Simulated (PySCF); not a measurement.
## How methods differ on the excitation energy of Ra⁺

Ra⁺ [Rn] 7s1 (2S) → Ra⁺ [Rn] 6d1 (2D), as a difference of total energies. Calculation: PySCF 2.14, in aug-cc-pVDZ-X2C (9s8p6d1f, 70 functions); scalar relativity by spin-free X2C-1e. The calculations carry no spin-orbit coupling.

| method | excitation energy (eV) |
| --- | --- |
| UHF | 1.672 |
| LDA | 1.539 |
| PBE0 | 1.396 |
| PBEsol | 1.392 |
| r2SCAN0 | 1.358 |
| MN15 | 1.551 |

Q: Estimate what PBE gives.

A: 1.389 eV, closest to PBEsol among the rows shown.

Q: Estimate what r2SCAN gives.

A: 1.281 eV, closest to r2SCAN0 among the rows shown.

For comparison: 1.622 eV (measured; NIST levels, between the centres of gravity of the two terms).
